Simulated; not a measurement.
Results of a calculation; reference values are marked as such.
Species: Si+. Configuration: [Ne] 3s1 3p1 4p1 (not the ground configuration). Level of theory: scalar-relativistic Kohn-Sham, PBEsol, spin-polarised, spherical densities, point nucleus; open shells are filled with parallel spins first (a radial shooting solver on a logarithmic mesh with Libxc functionals).

Normalised radial functions P(r) = r R(r), r in bohr:

```
   r/bohr * 2s up, o 2p down, + 4s up (the largest magnitude, 1.38, reaches the edge; | marks zero, & curves that meet)
 0.008103                             &   *
  0.01064                             o+   *
  0.01396                             o+    *
  0.01818                             |&     *
  0.02386                             |&       *
  0.03132                             |&         *
  0.04111                             | &         *
  0.05396                             | +o        *
  0.07083                             | +  o      *
  0.09297                             |+      o *
    0.122                             |+   *     o
   0.1602                            *+               o
   0.2102                   *        +|                   o
   0.2738          *                + |                       o
   0.3593    *                     +  |                         o
   0.4717  *                       +  |                        o
   0.6191     *                      +|                    o
   0.8126            *                | +            o
    1.067                    *        |   +    o
      1.4                         *   |   o+
    1.838                            *|o  +
    2.412                            +&
    3.166                       +     &
    4.156                   +         &
    5.411                   +         &
    7.103                       +     &
    9.323                           + &
    12.24                             &
    16.06                             &
```

2s up: eigenvalue -156.30 eV, 1 radial node at r = 0.152 bohr, <r> = 0.568 bohr, 90 % of the charge inside 0.896 bohr. 2p down: eigenvalue -112.16 eV, 0 radial nodes, <r> = 0.536 bohr, 90 % of the charge inside 0.899 bohr. 4s up (empty): eigenvalue -7.003 eV, 3 radial nodes at r = 0.149, 0.695, 2.33 bohr, <r> = 5.09 bohr, 90 % of the charge inside 7.24 bohr.

Cost: the calculation behind this took 0.15 s of wall time on one thread of Intel Xeon Platinum 8488C. The host was shared with other jobs.
